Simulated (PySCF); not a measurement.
[PySCF 2.14: σ from GIAO-PBE0/pcSseg-1; GFN2-xTB geometry; non-relativistic Hamiltonian; no solvent; one computed conformer; rapidly exchanging positions averaged]

Referencing at the same level of theory: ¹H (31.72 ppm) and ¹³C (186.93 ppm) vs TMS. Shifts are as computed. Against solution values, carbons near 30 ppm lie about +3 ppm off and those near 130 ppm about +5 ppm. Of 1211 compounds with measured shifts, 218 miss one by over three times the rms of a fit or turn the order of signals round; such compounds aren't used in these exercises. OH and NH positions are gas-phase values without hydrogen bonding to other molecules.

Task: Order these molecules by the shift of their most deshielded carbon-bound hydrogen, lowest δ first.
A. CC(=O)[Si@H](N)N([SiH3])[SiH3]
B. CC(C)c1ccpcc1
C. C=C1OCC=C[SiH2]O1
D. C=C1C=C1C1CC1
E. CN1C[Si@](N)(O[SiH3])[SiH2]1

Result: A (2.63 ppm, hydrogen on a methyl carbon α to a carbonyl), E (3.22 ppm, hydrogen on an sp3 CH2 bonded to N and Si), C (6.79 ppm, hydrogen on an alkene CH), D (7.59 ppm, hydrogen on an alkene CH), B (9.23 ppm, hydrogen on an aromatic CH).

Task: Order these molecules by the shift of their most shielded carbon, lowest δ first.
A. C=C1OCC=C[SiH2]O1
B. C=C1C=C1C1CC1
C. CN1C[Si@](N)(O[SiH3])[SiH2]1
D. CC(C)c1ccpcc1
E. Cc1cpcc(C)c1C

Result: B (9.7 ppm, three-membered-ring carbon), E (19.4 ppm, methyl carbon on an aromatic ring), D (27.0 ppm, methyl carbon), C (41.7 ppm, methyl carbon bonded to N), A (77.7 ppm, β carbon of an enol-ether or enamine type C=C).

Task: How many ¹³C and ¹H signals does each give (equivalence by symmetry and fast rotation, but not about amide C–N or C=N bonds)? `C=C1C=C1C1CC1`, `CN1C[Si@](N)(O[SiH3])[SiH2]1`, `C=C1OCC=C[SiH2]O1`, `Cc1cpcc(C)c1C`, `CC(C)c1ccpcc1`, `CC(=O)[Si@H](N)N([SiH3])[SiH3]`

Result: C=C1C=C1C1CC1: 6 C, 6 H; CN1C[Si@](N)(O[SiH3])[SiH2]1: 2 C, 7 H; C=C1OCC=C[SiH2]O1: 5 C, 6 H; Cc1cpcc(C)c1C: 5 C, 3 H; CC(C)c1ccpcc1: 5 C, 4 H; CC(=O)[Si@H](N)N([SiH3])[SiH3]: 2 C, 4 H.

Run times: 6 timed runs behind this (PBE0/pcSseg-1 NMR shielding; inputs of 15 to 20 atoms) took 15 s to 2 min of wall time each (median 59 s), on one thread of various Arm Neoverse processors (where recorded). Some hosts were shared with other jobs.
